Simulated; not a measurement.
All-electron atom: the antimony ion Sb2+ in [Kr] 4d10 5s1.5 5p1 6s0.5 (fractional occupations, a model configuration). Method: scalar-relativistic Kohn-Sham, LDA (Slater exchange, Perdew-Wang correlation), spin-polarised, spherical densities, point nucleus; open shells are filled with parallel spins first (spin-orbit coupling, left out, can overturn this in heavy ions); computed with a radial shooting solver on a logarithmic mesh with Libxc functionals.

Local quantities along the radius. ELF = 1/(1 + alpha^2) is the electron localisation function; alpha = (tau - tau_W)/tau_unif compares the Pauli kinetic energy density with that of the uniform gas (summed over spins); 4 pi r^2 rho is in e/bohr; r v_xc is r times the local exchange-correlation potential of spin up (hartree bohr); -r V(r) is the screened charge that the Kohn-Sham potential of spin up presents (atomic units). tau is taken from the large components.

r (bohr)     ELF    alpha  4 pi r^2 rho    r v_xc  -r V(r)
0.0009858  0.999  0.02330         1.643  -0.04993    50.75
0.001336   0.999  0.02325         2.786  -0.06591    50.66
0.001811   0.999  0.02389         4.667  -0.08662    50.53
0.002454   0.999  0.02544         7.682   -0.1132    50.37
0.003352   0.999  0.02841         12.51   -0.1478    50.13
0.004543   0.999  0.03344         19.47   -0.1896    49.82
0.006158   0.998  0.04219         29.03   -0.2398    49.40
0.008345   0.997  0.05819         40.87   -0.2975    48.84
0.01131    0.992  0.08995         53.28   -0.3598    48.11
0.01533    0.975   0.1602         62.89   -0.4211    47.15
0.02077    0.900   0.3333         65.86   -0.4738    45.93
0.02815    0.635   0.7577         61.67   -0.5137    44.40
0.03846    0.339    1.395         57.14   -0.5568    42.43
0.05213    0.393    1.244         63.36   -0.6388    40.09
0.07065    0.668   0.7051         78.92   -0.7616    37.30
0.09574    0.746   0.5828         83.75   -0.8614    34.05
0.1298     0.491    1.019         68.23   -0.8935    30.38
0.1759     0.333    1.416         59.34   -0.9479    26.38
0.2383     0.654   0.7276         69.20    -1.108    22.20
0.323      0.753   0.5730         59.43    -1.171    18.13
0.4413     0.307    1.503         29.17    -1.038    14.29
0.598      0.354    1.352         22.37    -1.064    10.90
0.8105     0.763   0.5579         24.56    -1.221    7.919
1.098      0.639   0.7523         15.07    -1.167    5.654
1.489      0.323    1.446         5.982   -0.9997    4.258
2.018      0.321    1.454         2.402   -0.8857    3.496
2.734      0.297    1.540        0.9246   -0.7601    3.037
3.706      0.094    3.097        0.3280   -0.6291    2.741
5.063      0.470    1.062        0.1515   -0.5600    2.589
6.861      0.923   0.2884       0.03673   -0.4032    2.407
9.299      0.975   0.1606      0.002256   -0.1892    2.189

On this mesh the ELF has minima near r = 0.045, 0.18, 0.51, 1.7, 3.7 bohr, which separate the shells, and maxima near 0.096 (0.75), 0.28 (0.75), 0.81 (0.76), 2.3 (0.38).

Time and hardware: the run behind this needed 0.22 s on one thread (processor not recorded).
